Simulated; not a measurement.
A set of 12 reactions (redistribution), with CCSD(T)/CBS values in kJ/mol:

```csv
reaction,ΔE
`N#[C][Ge]([F])([Cl])[Cl]` + `O[SiH]` → `N#[C][GeH]([F])[Cl]` + `O[Si]Cl`,-100.4
`C[O][Ge][SH]` + `CO[Si](F)(Cl)SC` → `C[O][Ge][S]C` + `CO[Si](F)(S)Cl`,-2.8
`B[SiH2]O[SiH2]F` + `FBB[SiH3]` → `F[SiH2]B[SiH3]` + `B[SiH2]OBF`,-20.3
`[CH3][In]([NH2])[TeH]` + `O=CBCl` → `O=CB[TeH]` + `[CH3][In]([NH2])[Cl]`,11.2
`F[SiH](F)Br` + `C=[CH][GeH]([NH2])[Cl]` → `C=C[SiH](F)Br` + `[NH2][GeH]([F])[Cl]`,72.0
`[OH][SnH2][NH][SiH3]` + `BO[SiH2]SC` → `BO[SiH2]S[SiH3]` + `C[NH][SnH2][OH]`,27.6
`[OH][Zn][CH2]Cl` + `N=C1O[SiH2]1` → `Cl[CH2][ZnH]` + `N=C1O[SiH]1O`,-68.8
`[OH][GaH][NH][InH2]` + `N[SiH2][SiH2]F` → `[OH][GaH][SiH2]F` + `N[SiH2][NH][InH2]`,-60.6
`C[SiH](C)[SiH2]Cl` + `C[Si](F)(Cl)C#N` → `C[SiH](C)[SiH2]F` + `C[Si](Cl)(Cl)C#N`,20.5
`F[SiH](Cl)[NH][GeH3]` + `OC1=CB1` → `O[SiH](F)[NH][GeH3]` + `ClC1=CB1`,1.0
`[F][GeH]([SH])[Cl]` + `[Cl][Cd][Br]` → `[F][GeH]([Cl])[Br]` + `[SH][Cd][Cl]`,23.6
`S[SiH2]BCl` + `B[SiH](F)OC` → `B[SiH](F)BCl` + `CO[SiH2]S`,14.1
```

Program: an electronic-structure code. Geometries: PBE0-D4/def2-TZVP. ΔE: electronic, gas phase. CCSD(T)/CBS adds triple-zeta CCSD(T) − MP2 to the extrapolated MP2 energy (def2 sets, frozen cores). This one scheme is used for every species. Functionals use def2-TZVPP. B3LYP here is the variant with VWN-RPA as its local correlation; programs differ in this. def2 core potentials past Kr. For Br, Cd, Ga, Ge, In, Sn, Te outer-core shells are correlated without core-valence functions, which leaves a few kJ/mol of doubt a bond. Scalar relativity is left out up to krypton. Each species was taken in one conformer, which may not be the lowest. Close contacts that the SMILES don't draw, and that count in the energies: In···N 2.39 Å in `N[SiH2][NH][InH2]`.

(1) Give the mean, mean absolute and largest difference (level minus CCSD(T)/CBS, kJ/mol) for: r2SCAN-D4, PBE0-D4, ωB97M-V, B2PLYP, r2SCAN, PBE0, B3LYP, SCS-MP2/def2-TZVPP, CCSD/def2-TZVPP, CCSD(T)/def2-TZVPP, HF/def2-QZVPP, SCS-MP2/def2-QZVPP, HF/CBS(def2), MP2/CBS(def2). (An estimate is asked.)

The largest T1 diagnostic in the set is 0.017, for `N=C1O[SiH2]1` (customary mark 0.02).

CCSD(T)/CBS is a level of theory with its own doubt, and the functionals carry their triple-zeta basis error, so these figures describe this set and don't rank the functionals.

Answers

(1) The program gave:
```csv
level,mean,mean absolute,largest
r2SCAN-D4,-2.6,3.8,-7.3
PBE0-D4,-1.8,4.3,11.7
ωB97M-V,-1.8,3.9,-11.8
B2PLYP,-0.5,2.4,8.5
r2SCAN,-2.7,3.9,-7.7
PBE0,-1.9,4.6,12.0
B3LYP,-1.1,3.6,10.2
SCS-MP2/def2-TZVPP,0.4,3.4,7.1
CCSD/def2-TZVPP,0.4,2.2,-7.3
CCSD(T)/def2-TZVPP,-0.1,2.3,7.1
HF/def2-QZVPP,2.4,6.3,-13.7
SCS-MP2/def2-QZVPP,0.6,2.5,4.9
HF/CBS(def2),2.4,6.2,-13.2
MP2/CBS(def2),0.0,2.2,4.1
```

Wall times of runs on species here (3 to 14 atoms): PBE0-D4/def2-TZVPP single point (48 runs), 0.3 to 13 s each on 2 to 4 threads, plus one NVIDIA H100 GPU for 3 of the runs; B97M-V/def2-TZVPP single point (38 runs), 1.1 to 20 s each on 2 to 4 threads; wB97M-V/def2-TZVPP single point (48 runs), 1.2 to 27 s each on 2 to 4 threads, plus one NVIDIA H100 GPU for 3 of the runs; MP2/def2-QZVPP single point (43 runs), 2.9 to 56 s each on 2 to 4 threads, plus one NVIDIA H100 GPU for 8 of the runs; PBE0-D4/def2-TZVP relaxation (48 runs), 2.1 s to 5.3 min each on 2 to 4 threads, plus one NVIDIA H100 GPU for 9 of the runs; PBE0-D4/def2-TZVP vibrational analysis (38 runs), 6 s to 6.3 min each on 2 to 4 threads, plus one NVIDIA H100 GPU for 6 of the runs. They ran on various AMD EPYC, Arm Neoverse and Intel Xeon processors (where recorded). Some hosts and some GPUs were shared, and the program was a development build.
